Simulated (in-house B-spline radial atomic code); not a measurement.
Ionisation energies with and without relativity, with size and susceptibility from the Dirac run. Dirac energy differences include first-order Breit, QED and recoil terms. NIST's values go from ground level to ground level; the uncertainty of those that are theory runs from under 0.1 % in few-electron ions to several per cent in heavy many-electron ones. Computed with a B-spline radial code for spherical atoms: non-relativistic Hartree-Fock and Dirac-Hartree-Fock, averages of the configuration (point nuclei without relativity, finite nuclei with it).

For ions that NIST doesn't list, the configuration is carried over from the isoelectronic series.

```csv
ion,configuration,configuration after,ionisation non-relativistic (eV),ionisation Dirac Breit and QED (eV),tabulated value (eV),tabulated kind,radius at density 0.001 (bohr),diamagnetic susceptibility (10⁻⁶ cm³/mol)
Be2+,1s2,1s1,152.69,152.69,153.8962,tabulated theory,1.451,-0.36706
O2+,[He] 2s2 2p2,[He] 2s2 2p1,53.17,53.16,54.93554,semi-empirical,2.552,-4.0158
Fe2+,[Ar] 3d6,[Ar] 3d5,?,?,?,measured,?,?
Ru2+,[Kr] 4d6,[Kr] 4d5,29.34,28.90,28.47,semi-empirical,3.448,-24.399
Pd2+,[Kr] 4d8,[Kr] 4d7,33.01,32.50,32.93,semi-empirical,3.313,-23.807
Tb2+,[Xe] 4f9,[Xe] 4f8,24.75,20.59,21.82,semi-empirical,3.391,-30.38
Ho2+,[Xe] 4f11,[Xe] 4f10,25.42,20.89,22.79,semi-empirical,3.328,-29.397
Re2+,[Xe] 4f14 5d5,[Xe] 4f14 5d4,?,?,?,tabulated theory,?,?
Md2+,[Rn] 5f13,[Rn] 5f12,?,?,?,semi-empirical,?,?
Ts2+,[Rn] 5f14 6d10 7s2 7p3,[Rn] 5f14 6d10 7s2 7p2,24.19,26.16,-,-,4.23,-57.264
```

(1) Fill in the row of Fe2+.

(2) Fill in the row of Re2+.

(3) Fill in the row of Md2+.

Results:

(1) ionisation non-relativistic (eV): 31.95; ionisation Dirac Breit and QED (eV): 31.72; tabulated value (eV): 30.651; radius at density 0.001 (bohr): 2.969; diamagnetic susceptibility (10⁻⁶ cm³/mol): -12.614.

(2) ionisation non-relativistic (eV): 26.57; ionisation Dirac Breit and QED (eV): 25.59; tabulated value (eV): 27; radius at density 0.001 (bohr): 3.682; diamagnetic susceptibility (10⁻⁶ cm³/mol): -33.298.

(3) ionisation non-relativistic (eV): 33.41; ionisation Dirac Breit and QED (eV): 24.12; tabulated value (eV): 24.3; radius at density 0.001 (bohr): 3.444; diamagnetic susceptibility (10⁻⁶ cm³/mol): -40.687.

Time and hardware: 40 timed runs behind this needed 0.01 to 2.4 s of wall time each (median 0.18 s), on one thread (processor not recorded).
